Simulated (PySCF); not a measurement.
PySCF input for C₅H₇BO, SMILES B1(COC1=C=C)C, PBE/def2-TZVP. Geometry optimised at B3LYP-D3(BJ)/def2-SVP. This is a generated structure with no PubChem entry under its InChIKey; it may be hypothetical.

```python
import numpy as np
from pyscf import gto, scf, dft, lo
from pyscf.data import radii
from pyscf.prop.polarizability import rks as pol

mol = gto.M(
    atom='''
    C     2.82161924   -0.68149943   -0.02444984
    C     1.61419726   -0.17872136   -0.03931373
    C     0.36721961    0.25696571   -0.04273353
    O    -0.07355706    1.57556133   -0.19362638
    C    -1.49400943    1.22207596   -0.07827568
    B    -1.07775617   -0.31035811    0.09410597
    C    -1.77459918   -1.68531682    0.26466659
    H     3.31655134   -1.01949547   -0.94416101
    H     3.39408573   -0.77830589    0.90718634
    H    -2.04837499    1.50941728   -0.98925593
    H    -1.95772565    1.72918177    0.78650900
    H    -2.58826478   -1.64397469    1.00893177
    H    -2.26098216   -1.94855014   -0.69464410
    H    -1.08461700   -2.50199728    0.52455213
    ''',
    basis='def2-TZVP',
    charge=0,
    spin=0,
    max_memory=1600,
    verbose=4,
)
mf = dft.RKS(mol, xc='pbe').density_fit(auxbasis='def2-universal-jkfit')
mf.grids.level = 3
mf.conv_tol = 1e-10
mf.max_cycle = 100
mf.kernel()
mf.analyze()

# [left out here: the lines that compute and print the populations, bond orders and multipoles]
```

Program output:

```
[...]
 ** Mulliken pop on meta-lowdin orthogonal AOs  **
 ** Mulliken pop  **
pop of  0 C 1s            1.99985
pop of  0 C 2s            1.01069
pop of  0 C 3s            0.00418
pop of  0 C 4s            0.00098
pop of  0 C 5s            0.00011
pop of  0 C 2px           1.06924
pop of  0 C 2py           1.05649
pop of  0 C 2pz           1.11562
pop of  0 C 3px           0.00554
pop of  0 C 3py           0.00317
pop of  0 C 3pz           0.00373
pop of  0 C 4px           0.00158
pop of  0 C 4py           0.00082
pop of  0 C 4pz           0.00023
pop of  0 C 3dxy          0.00146
pop of  0 C 3dyz          0.00020
pop of  0 C 3dz^2         0.00170
pop of  0 C 3dxz          0.00064
pop of  0 C 3dx2-y2       0.00144
pop of  0 C 4dxy          0.00011
pop of  0 C 4dyz          0.00004
pop of  0 C 4dz^2         0.00001
pop of  0 C 4dxz          0.00019
pop of  0 C 4dx2-y2       0.00013
pop of  0 C 4f-3          0.00048
pop of  0 C 4f-2          0.00032
pop of  0 C 4f-1          0.00024
pop of  0 C 4f+0          0.00008
pop of  0 C 4f+1          0.00090
pop of  0 C 4f+2          0.00031
pop of  0 C 4f+3          0.00022
pop of  1 C 1s            1.99984
pop of  1 C 2s            0.95981
pop of  1 C 3s            0.00611
pop of  1 C 4s            0.00082
pop of  1 C 5s            0.00020
pop of  1 C 2px           1.05830
pop of  1 C 2py           0.97637
pop of  1 C 2pz           0.96668
pop of  1 C 3px           0.00474
pop of  1 C 3py           0.00385
pop of  1 C 3pz           0.00429
pop of  1 C 4px           0.00120
pop of  1 C 4py           0.00056
pop of  1 C 4pz           0.00009
pop of  1 C 3dxy          0.00120
pop of  1 C 3dyz          0.00007
pop of  1 C 3dz^2         0.00070
pop of  1 C 3dxz          0.00056
pop of  1 C 3dx2-y2       0.00140
pop of  1 C 4dxy          0.00027
pop of  1 C 4dyz          0.00009
pop of  1 C 4dz^2         0.00002
pop of  1 C 4dxz          0.00034
pop of  1 C 4dx2-y2       0.00018
pop of  1 C 4f-3          0.00176
pop of  1 C 4f-2          0.00012
pop of  1 C 4f-1          0.00019
pop of  1 C 4f+0          0.00021
pop of  1 C 4f+1          0.00101
pop of  1 C 4f+2          0.00027
pop of  1 C 4f+3          0.00073
pop of  2 C 1s            1.99985
pop of  2 C 2s            0.94225
pop of  2 C 3s            0.00573
pop of  2 C 4s            0.00091
pop of  2 C 5s            0.00016
pop of  2 C 2px           1.08861
pop of  2 C 2py           0.84465
pop of  2 C 2pz           1.03168
pop of  2 C 3px           0.00372
pop of  2 C 3py           0.00614
pop of  2 C 3pz           0.00127
pop of  2 C 4px           0.00182
pop of  2 C 4py           0.00067
pop of  2 C 4pz           0.00026
pop of  2 C 3dxy          0.00110
pop of  2 C 3dyz          0.00330
pop of  2 C 3dz^2         0.00204
pop of  2 C 3dxz          0.00094
pop of  2 C 3dx2-y2       0.00237
pop of  2 C 4dxy          0.00034
pop of  2 C 4dyz          0.00006
pop of  2 C 4dz^2         0.00024
pop of  2 C 4dxz          0.00013
pop of  2 C 4dx2-y2       0.00064
pop of  2 C 4f-3          0.00076
pop of  2 C 4f-2          0.00014
pop of  2 C 4f-1          0.00043
pop of  2 C 4f+0          0.00050
pop of  2 C 4f+1          0.00085
pop of  2 C 4f+2          0.00009
pop of  2 C 4f+3          0.00045
pop of  3 O 1s            1.99993
pop of  3 O 2s            1.67676
pop of  3 O 3s            0.00446
pop of  3 O 4s            0.00049
pop of  3 O 5s            0.00004
pop of  3 O 2px           1.32134
pop of  3 O 2py           1.49202
pop of  3 O 2pz           1.81245
pop of  3 O 3px           0.00489
pop of  3 O 3py           0.00311
pop of  3 O 3pz           0.00457
pop of  3 O 4px           0.00009
pop of  3 O 4py           0.00015
pop of  3 O 4pz           0.00019
pop of  3 O 3dxy          0.00224
pop of  3 O 3dyz          0.00227
pop of  3 O 3dz^2         0.00251
pop of  3 O 3dxz          0.00057
pop of  3 O 3dx2-y2       0.00276
pop of  3 O 4dxy          0.00009
pop of  3 O 4dyz          0.00013
pop of  3 O 4dz^2         0.00030
pop of  3 O 4dxz          0.00005
pop of  3 O 4dx2-y2       0.00011
pop of  3 O 4f-3          0.00001
pop of  3 O 4f-2          0.00001
pop of  3 O 4f-1          0.00015
pop of  3 O 4f+0          0.00012
pop of  3 O 4f+1          0.00010
pop of  3 O 4f+2          0.00000
pop of  3 O 4f+3          0.00013
pop of  4 C 1s            1.99985
pop of  4 C 2s            1.02977
pop of  4 C 3s            0.00338
pop of  4 C 4s            0.00102
pop of  4 C 5s            0.00007
pop of  4 C 2px           0.79323
pop of  4 C 2py           1.15208
pop of  4 C 2pz           1.12450
pop of  4 C 3px           0.00502
pop of  4 C 3py           0.00249
pop of  4 C 3pz           0.00295
pop of  4 C 4px           0.00035
pop of  4 C 4py           0.00034
pop of  4 C 4pz           0.00048
pop of  4 C 3dxy          0.00204
pop of  4 C 3dyz          0.00059
pop of  4 C 3dz^2         0.00178
pop of  4 C 3dxz          0.00322
pop of  4 C 3dx2-y2       0.00132
pop of  4 C 4dxy          0.00041
pop of  4 C 4dyz          0.00025
pop of  4 C 4dz^2         0.00028
pop of  4 C 4dxz          0.00011
pop of  4 C 4dx2-y2       0.00011
pop of  4 C 4f-3          0.00032
pop of  4 C 4f-2          0.00021
pop of  4 C 4f-1          0.00037
pop of  4 C 4f+0          0.00005
pop of  4 C 4f+1          0.00088
pop of  4 C 4f+2          0.00016
pop of  4 C 4f+3          0.00010
pop of  5 B 1s            1.99960
pop of  5 B 2s            0.83985
pop of  5 B 3s            0.00375
pop of  5 B 4s            0.00031
pop of  5 B 5s            0.00062
pop of  5 B 2px           0.81857
pop of  5 B 2py           0.83731
pop of  5 B 2pz           0.30585
pop of  5 B 3px           0.00564
pop of  5 B 3py           0.00528
pop of  5 B 3pz           0.00279
pop of  5 B 4px           0.00092
pop of  5 B 4py           0.00107
pop of  5 B 4pz           0.00013
pop of  5 B 3dxy          0.00110
pop of  5 B 3dyz          0.00023
pop of  5 B 3dz^2         0.00083
pop of  5 B 3dxz          0.00063
pop of  5 B 3dx2-y2       0.00107
pop of  5 B 4dxy          0.00051
pop of  5 B 4dyz          0.00041
pop of  5 B 4dz^2         0.00012
pop of  5 B 4dxz          0.00003
pop of  5 B 4dx2-y2       0.00062
pop of  5 B 4f-3          0.00029
pop of  5 B 4f-2          0.00033
pop of  5 B 4f-1          0.00078
pop of  5 B 4f+0          0.00017
pop of  5 B 4f+1          0.00026
pop of  5 B 4f+2          0.00020
pop of  5 B 4f+3          0.00061
pop of  6 C 1s            1.99984
pop of  6 C 2s            1.02764
pop of  6 C 3s            0.00221
pop of  6 C 4s            0.00129
pop of  6 C 5s            0.00004
pop of  6 C 2px           1.13868
pop of  6 C 2py           1.17531
pop of  6 C 2pz           1.10727
pop of  6 C 3px           0.00200
pop of  6 C 3py           0.00132
pop of  6 C 3pz           0.00146
pop of  6 C 4px           0.00050
pop of  6 C 4py           0.00056
pop of  6 C 4pz           0.00008
pop of  6 C 3dxy          0.00063
pop of  6 C 3dyz          0.00015
pop of  6 C 3dz^2         0.00066
pop of  6 C 3dxz          0.00083
pop of  6 C 3dx2-y2       0.00031
pop of  6 C 4dxy          0.00020
pop of  6 C 4dyz          0.00010
pop of  6 C 4dz^2         0.00008
pop of  6 C 4dxz          0.00016
pop of  6 C 4dx2-y2       0.00017
pop of  6 C 4f-3          0.00009
pop of  6 C 4f-2          0.00026
pop of  6 C 4f-1          0.00006
pop of  6 C 4f+0          0.00016
pop of  6 C 4f+1          0.00083
pop of  6 C 4f+2          0.00009
pop of  6 C 4f+3          0.00067
pop of  7 H 1s            0.84602
pop of  7 H 2s            0.00539
pop of  7 H 3s            0.00289
pop of  7 H 2px           0.00020
pop of  7 H 2py           0.00028
pop of  7 H 2pz           0.00054
pop of  8 H 1s            0.84599
pop of  8 H 2s            0.00540
pop of  8 H 3s            0.00289
pop of  8 H 2px           0.00024
pop of  8 H 2py           0.00023
pop of  8 H 2pz           0.00055
pop of  9 H 1s            0.86469
pop of  9 H 2s            0.00454
pop of  9 H 3s            0.00262
pop of  9 H 2px           0.00022
pop of  9 H 2py           0.00029
pop of  9 H 2pz           0.00053
pop of  10 H 1s           0.86457
pop of  10 H 2s           0.00455
pop of  10 H 3s           0.00262
pop of  10 H 2px          0.00018
pop of  10 H 2py          0.00039
pop of  10 H 2pz          0.00047
pop of  11 H 1s           0.85283
pop of  11 H 2s           0.00401
pop of  11 H 3s           0.00237
pop of  11 H 2px          0.00033
pop of  11 H 2py          0.00007
pop of  11 H 2pz          0.00027
pop of  12 H 1s           0.84216
pop of  12 H 2s           0.00394
pop of  12 H 3s           0.00237
pop of  12 H 2px          0.00017
pop of  12 H 2py          0.00014
pop of  12 H 2pz          0.00039
pop of  13 H 1s           0.85923
pop of  13 H 2s           0.00424
pop of  13 H 3s           0.00246
pop of  13 H 2px          0.00024
pop of  13 H 2py          0.00033
pop of  13 H 2pz          0.00006
 [note: PySCF takes these on meta-Lowdin orbitals]
 ** Mulliken atomic charges  **
charge of    0C =     -0.28069
charge of    1C =      0.00800
charge of    2C =      0.05792
charge of    3O =     -0.33204
charge of    4C =     -0.12775
charge of    5B =      0.17012
charge of    6C =     -0.46365
charge of    7H =      0.14467
charge of    8H =      0.14469
charge of    9H =      0.12711
charge of   10H =      0.12722
charge of   11H =      0.14012
charge of   12H =      0.15082
charge of   13H =      0.13345
Dipole moment(X, Y, Z, Debye): -0.97420, -1.51188,  0.17903
Mulliken charges [-0.2767  0.0471  0.0368 -0.2194 -0.1318  0.0088 -0.3927  0.1412  0.1412
  0.1092  0.1096  0.1399  0.1451  0.1417] spin [0. 0. 0. 0. 0. 0. 0. 0. 0. 0. 0. 0. 0. 0.]
lowdin charges [-0.195  -0.0345 -0.1859  0.2526 -0.2021 -0.4173 -0.2564  0.1407  0.1408
  0.141   0.1414  0.1565  0.168   0.1502] spin [0. 0. 0. 0. 0. 0. 0. 0. 0. 0. 0. 0. 0. 0.]
meta_lowdin charges [-0.2807  0.008   0.0579 -0.332  -0.1278  0.1701 -0.4637  0.1447  0.1447
  0.1271  0.1272  0.1401  0.1508  0.1335] spin [0. 0. 0. 0. 0. 0. 0. 0. 0. 0. 0. 0. 0. 0.]
IAO charges [-0.3399  0.016   0.0287 -0.3431 -0.2099  0.2592 -0.5858  0.1732  0.1732
  0.1573  0.1574  0.1697  0.1803  0.1635] spin [0. 0. 0. 0. 0. 0. 0. 0. 0. 0. 0. 0. 0. 0.]
bond order C1-C2: Mayer 1.909, Wiberg (Lowdin) 2.176
bond order C1-C3: Mayer 0.033, Wiberg (Lowdin) 0.323
bond order C2-C3: Mayer 1.759, Wiberg (Lowdin) 1.833
bond order C2-O4: Mayer 0.039, Wiberg (Lowdin) 0.198
bond order C3-O4: Mayer 1.104, Wiberg (Lowdin) 1.443
bond order C3-C5: Mayer -0.013, Wiberg (Lowdin) 0.351
bond order O4-C5: Mayer 0.969, Wiberg (Lowdin) 1.296
bond order C2-B6: Mayer 0.086, Wiberg (Lowdin) 0.303
bond order C3-B6: Mayer 1.071, Wiberg (Lowdin) 1.109
bond order O4-B6: Mayer -0.022, Wiberg (Lowdin) 0.297
bond order C5-B6: Mayer 1.042, Wiberg (Lowdin) 1.153
bond order C3-C7: Mayer -0.015, Wiberg (Lowdin) 0.103
bond order B6-C7: Mayer 1.087, Wiberg (Lowdin) 1.371
bond order C1-H8: Mayer 0.932, Wiberg (Lowdin) 0.863
bond order C2-H8: Mayer -0.006, Wiberg (Lowdin) 0.127
bond order C1-H9: Mayer 0.932, Wiberg (Lowdin) 0.863
bond order C2-H9: Mayer -0.007, Wiberg (Lowdin) 0.127
bond order C5-H10: Mayer 0.917, Wiberg (Lowdin) 0.857
bond order B6-H10: Mayer 0.030, Wiberg (Lowdin) 0.102
bond order C5-H11: Mayer 0.916, Wiberg (Lowdin) 0.856
bond order B6-H11: Mayer 0.033, Wiberg (Lowdin) 0.103
bond order B6-H12: Mayer 0.023, Wiberg (Lowdin) 0.132
bond order C7-H12: Mayer 0.935, Wiberg (Lowdin) 0.847
bond order B6-H13: Mayer 0.039, Wiberg (Lowdin) 0.146
bond order C7-H13: Mayer 0.919, Wiberg (Lowdin) 0.829
bond order B6-H14: Mayer 0.007, Wiberg (Lowdin) 0.124
bond order C7-H14: Mayer 0.952, Wiberg (Lowdin) 0.860
dipole / D [-0.9742 -1.5119  0.179 ] traceless quadrupole (Buckingham) / D A [[ 7.2929 -4.0475  0.3547]
 [-4.0475 -6.5553  1.1062]
 [ 0.3547  1.1062 -0.7376]]
ESP charges [-0.53    0.0789  0.0069 -0.2274 -0.2558  0.4414 -0.8854  0.223   0.2242
  0.126   0.1273  0.2273  0.227   0.2165]
Isotropic polarizability 85.6620102115
Polarizability anisotropy 66.0044931766
```

Self-consistency was reached.

Cost: around 120 core-seconds (rough).
